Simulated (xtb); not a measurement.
dimethylacetylene (C$_{4}$H$_{6}$), singlet, geometry from GFN2-xTB.

Here is a job for xtb.
```
$ xtb coord --gfn 2 --json

# file coord
$coord
      0.0066172729       0.0128732112       3.8685993422  c
      0.0019361000       0.0037665076       1.1318922237  c
     -0.0019361000      -0.0037665076      -1.1318922237  c
     -0.0066172729      -0.0128732112      -3.8685993422  c
     -0.0313878596       1.9495712755       4.5692006386  h
     -1.6477652704      -0.9858980494       4.5817335668  h
      1.7026327503      -0.9179960323       4.5757767344  h
     -0.0470409524       1.9191198129      -4.5819400005  h
      1.6869796764      -0.9484474948      -4.5753638859  h
     -1.6634183443      -1.0163494930      -4.5694070723  h
$end
```

### Question
Predict the partial charges in atom order from GFN2-xTB run with xtb 6.7.1.

### Answer
C1 -0.08, C2 -0.06, C3 -0.06, C4 -0.08, H5 0.05, H6 0.05, H7 0.05, H8 0.05, H9 0.05, H10 0.05

### Question
Estimate the HOMO-LUMO gap that GFN2-xTB returns for this input.

### Answer
6.92 eV

### Question
Give the total energy at the level GFN2-xTB.

### Answer
-11.5575 Eh

### Question
Estimate the dipole moment that GFN2-xTB returns for this input.

### Answer
0.00 D
